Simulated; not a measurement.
Polarisability of the arsenic ion As3+, [Ar] 3d10 4s2, at imaginary frequency. Calculated with a radial shooting solver on a logarithmic mesh with Libxc functionals: non-relativistic Kohn-Sham, PBE, spin-polarised, spherical densities, point nucleus. Response by self-consistent Sternheimer equations with the Hartree and adiabatic LDA kernel.

w (hartree)  alpha1(iw) (bohr^3)  alpha2(iw) (bohr^5)
0.00266                    7.041                15.79
0.0143                     7.036                15.79
0.0360                     7.009                15.77
0.0697                     6.922                15.71
0.118                      6.710                15.56
0.186                      6.279                15.23
0.280                      5.537                14.57
0.413                      4.478                13.36
0.605                      3.266                11.38
0.892                      2.166                8.623
1.35                       1.346                5.568
2.12                      0.8012                2.987
3.59                      0.4444                1.317
6.94                      0.2008               0.4528
17.5                     0.05214              0.09182

Static values: alpha1 = 7.041 bohr^3 (1.043 angstrom^3; uncoupled 12.14), alpha2 = 15.79 bohr^5, alpha3 = 65.71 bohr^7. C6 = 22.18, C8 = 314.0, triple-dipole C9 = 109.6 atomic units. One-pole (London) frequency 4 C6 / (3 alpha1^2) = 0.597 hartree, against 1.608 for minus the highest occupied eigenvalue.

Time and hardware: the calculation behind this took 0.73 s of wall time on one thread (processor not recorded).
